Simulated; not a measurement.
Final energies of [Al(Me)Cl]+ ([CH3][Al+][Cl]) in kcal/mol relative to the state "singlet", each level at its own relaxed geometry (unnamed code in def2-TZVP; open shells unrestricted; singlets unrestricted at PBE, unrestricted at r2SCAN, unrestricted at B3LYP (VWN5), unrestricted at PBE0). A few starts can't show that the lowest structure is among them.

The multiplicity alone is fixed; the levels may sit in different spatial states of the open shells.

The structure taken as zero, at PBE0/def2-TZVP:

```xyz
6

Al     0.1304    -0.8486     0.7097
C     -0.0925     0.6011    -0.5023
H     -0.9380     1.2146    -0.1800
H     -0.2843     0.2076    -1.5042
H      0.8181     1.2061    -0.5129
Cl     0.3664    -2.3807     1.9898
```
Charge +1, spin multiplicity 1.

```tsv
state	ends at PBE0 as	PBE	r2SCAN	B3LYP (VWN5)	PBE0
singlet	bonds of the start, linear (C3v)	0.0	0.0	0.0	0.0
triplet	bonds of the start, bent, 93° (Cs)	67.6	64.2	68.7	?
```

Problem. Estimate the withheld PBE0 energies.

Solution. 
- triplet, PBE0: 68.3
